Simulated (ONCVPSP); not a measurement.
Building the ONCV potential for plutonium (PBE, fully relativistic).

Pu, optimised norm-conserving Vanderbilt (ONCV), made with ONCVPSP 4.0.1 (PBE, fully relativistic). Core [Xe] 4f14 5d10, reference 5f6 6s2 6p6 7s1 (charge +1). Waves: 6s+7s: rc 2.20 bohr, ncon 4, nbas 8, qcut 5.2 1/bohr, 2 projectors; 6p: rc 2.00 bohr, ncon 4, nbas 7, qcut 4.5 1/bohr, 1 projector; d scattering state at 0.28 Ha: rc 2.10 bohr, ncon 4, nbas 8, qcut 5 1/bohr, 3 projectors, debl 0.7 Ha; 5f: rc 1.40 bohr, ncon 5, nbas 10, qcut 13.3 1/bohr, 3 projectors, debl 0.7 Ha. Local part: polynomial inside 1.30 bohr (lpopt 5, dvloc0 6 Ha). Core correction: Teter function fitted to the true core (icmod 2), fcfact 0.4.

Open shells are filled in proportion to 2j + 1.

In the d channel the program set the typed energies aside and used 0.050, 0.750, 1.450 Ha (j = l + 1/2; the other j can differ).

Poles of the logarithmic derivatives, all-electron (AE) and pseudo (PS). s: poles at -1.7, 4.0 (AE) and -1.7, 0.5, 4.0 (PS) Ha. p3/2: poles at 0.4 (AE) and 0.1, 1.4 (PS) Ha. p1/2: poles at -0.5 (AE) and -0.5, 1.8 (PS) Ha. d5/2: poles at -3.9, 1.9 (AE) and -2.7, 1.9 (PS) Ha. d3/2: poles at 1.7 (AE) and 1.7 (PS) Ha. f7/2: poles at 1.4 (AE) and 1.4 (PS) Ha. f5/2: poles at 1.3 (AE) and 1.3 (PS) Ha. Test radii: s 2.23, p3/2 2.02, p1/2 2.02, d5/2 2.14, d3/2 2.14, f7/2 1.42, f5/2 1.42 bohr.

* Cutoffs needed: 61 Ha and 70 Ha (the cutoffs (Ha) at which the residual kinetic energy of the hardest occupied pseudo-wave falls to 1 and 0.1 mHa per electron)
* Ghost test: ghosts flagged at negative energy: d5/2 at -71.6 eV, d3/2 at -72.3 eV; GHOST(+) flagged for s at 13.2 eV; a true bound ghost makes a file unfit for plane-wave use
* Largest excitation error: +27 meV (all-electron minus pseudo) for 5f5 6s2 6p6 7s0, out of 4 test configurations
* rms error of d²Exc/dni dnj: 7.05 mHa without and 3.16 mHa with the model core

Timing: the ONCVPSP run behind this took 12 s of wall time on one thread (processor not recorded).
